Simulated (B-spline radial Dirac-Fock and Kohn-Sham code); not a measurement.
Auger decay of the L2 hole in Ds⁵⁺

System: Ds⁵⁺, configuration [Rn] 5f14 6d5 (predicted ground configuration).

Input of the calculation (task.json; shells as n, l, electrons):

```json
{"items": [{
  "Z": 110,
  "q": 5,
  "cfg": [[1, 0, 2], [2, 0, 2], [2, 1, 6], [3, 0, 2], [3, 1, 6], [3, 2, 10], [4, 0, 2], [4, 1, 6], [4, 2, 10], [4, 3, 14], [5, 0, 2], [5, 1, 6], [5, 2, 10], [5, 3, 14], [6, 0, 2], [6, 1, 6], [6, 2, 5]],
  "A": 282,
  "rrms": 6.0522,
  "do": ["binding", "quiet", "decay"],
  "holes": ["K", "L1", "L2", "L3", "M1", "M2", "M3", "M4", "M5", "N1", "N2", "N3", "N4", "N5", "N6", "N7"]
}]}
```

Launch: `python xray_run.py task.json out`

Level of theory: a relativistic independent-particle model: LDA orbitals of the hole state, radiative multipoles to third order, Auger rates from the Coulomb interaction with a continuum orbital, Dirac-Fock energies; a radial finite-basis atomic code. Kinetic energies are configuration averages from the vacuum level; the two-hole energies are estimated from single-hole states.

```
transition  kinetic energy (eV)  width (meV)  share (%)
   L2-L3M3               2381.3          159        2.8
   L2-L3M4               3120.3         1110       19.9
   L2-L3M5               3545.0          225        4.0
   L2-L3N2               6913.9          300        5.4
   L2-L3N4               7966.3          248        4.4
   L2-L3N5               8081.7         51.3        0.9
   L2-L3O2               8927.6         76.5        1.4
   L2-L3O4               9277.7         59.5        1.1
   L2-M1M2              16268.9          214        3.8
   L2-M2M2              16742.7          212        3.8
   L2-M2M3              19112.3          402        7.2
   L2-M2M4              19879.7          156        2.8
   L2-M2M5              20274.1          190        3.4
   L2-M3M4              22221.4          158        2.8
   L2-M4M4              22974.6         93.7        1.7
   L2-M2N1              23381.6         62.1        1.1
   L2-M4M5              23382.2          365        6.5
   L2-M2N2              23626.6         98.6        1.8
   L2-M2N3              24299.2          112        2.0
   L2-M2N4              24672.1         44.1        0.8
   L2-M2N5              24783.9         54.2        1.0
   L2-M3N2              25964.8         72.1        1.3
   L2-M4N5              27891.9         95.2        1.7
   L2-M5N4              28185.8         69.8        1.3
```

Coster-Kronig rates are the weakest part of this model and often come out 1.5 to 2.5 times too large. The listed channels hold 83 % of the non-radiative rate. Summed by principal shells, of 5.58 eV in all: LMM 33.5 %, LLM 26.8 %, LMN 16.1 %, LLN 12.3 %, LMO 4.1 %, LLO 3.0 %.
